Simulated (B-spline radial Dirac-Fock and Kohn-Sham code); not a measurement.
Calculated with a B-spline atomic structure program, using Dirac-Fock ΔSCF + Breit + QED. Correlation energy is missing from these numbers.

Q: Identify the element and charge state from the binding energies below (tabulated ground configuration; the least bound level is included).

```tsv
level	binding energy (eV)
1s	124611.8
3s	8673.3
3d5/2	6511.5
4s	3967.6
4p1/2	3792.4
4p3/2	3464.9
4d	3173.9
```

A: Pu⁵³⁺: Z = 94 with 41 electrons, [Kr] 4d5. The hydrogen-like estimate √(E/Ry) = 95.7 for the K level lies 1.7 above Z (screening lowers it, relativity raises it); the outermost level, at 3173.9 eV, points to the charge.
